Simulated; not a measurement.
Ideal-gas functions of `C[O][Al]([SH])[Br]` at 500 K and 1 bar, from a frequency run at PBE0-D4/def2-TZVP.

Molar mass 171.0 g/mol, point group Cs (symmetry number 1), electronic degeneracy 1, moments of inertia 269.733, 381.83, 648.396 u Å². Harmonic wavenumbers (cm⁻¹, unscaled): 78, 88, 95, 109, 217, 232, 261, 333, 558, 642, 770, 1180, 1190, 1230, 1486, 1495, 1501, 2701, 3017, 3086, 3095.

Use S(trans) = R[1.5 ln M + 2.5 ln T − 1.1517]; rotational temperatures θ = 24.2544 K / I; S(rot) = R[ln(√π/σ · √(T³/θAθBθC)) + 1.5]; for each mode x = 1.438777 ν̃/T, S = R[x/(eˣ − 1) − ln(1 − e⁻ˣ)] and H = RT x/(eˣ − 1); 1 cm⁻¹ = 0.0119627 kJ/mol; R = 8.31446 J/(mol·K).

Question: By hand: the entropy, in J/(mol·K).

Answer: Translation 183.7. Rotation: θ = 0.0899, 0.0635, 0.0374 K, giving 129.9. Vibration, mode by mode: 20.75, 19.76, 19.12, 17.99, 12.36, 11.83, 10.89, 8.98, 5.22, 4.30, 3.22, 1.26, 1.23, 1.12, 0.62, 0.60, 0.60, 0.03, 0.01, 0.01, 0.01, in all 139.9. Electronic 0.0. Sum 453.5 J/(mol·K).

Question: By hand: H − E and G − E in kJ/mol, counted from the electronic energy.

Answer: Zero-point energy ½ × 23364 × 0.0119627 = 139.7; thermal vibration 32.1; translation, rotation and pV give 4 RT = 16.6. H − E = 188.4 kJ/mol, and G − E = 188.4 − 500 × 453.5/1000 = -38.4 kJ/mol.

Vibration gives 31 % of the entropy, 77.6 J/(mol·K) of it from the modes under 150 cm⁻¹: soft modes count most, and the harmonic formula is weakest for them. The sum counts one conformer and one mirror image; others add a mixing term.

Wall times of runs on this molecule (9 atoms): PBE0-D4/def2-TZVP relaxation, 45 s; PBE0-D4/def2-TZVP vibrational analysis, 2.3 min. They ran on 4 threads (processor not recorded). The program was a development build.
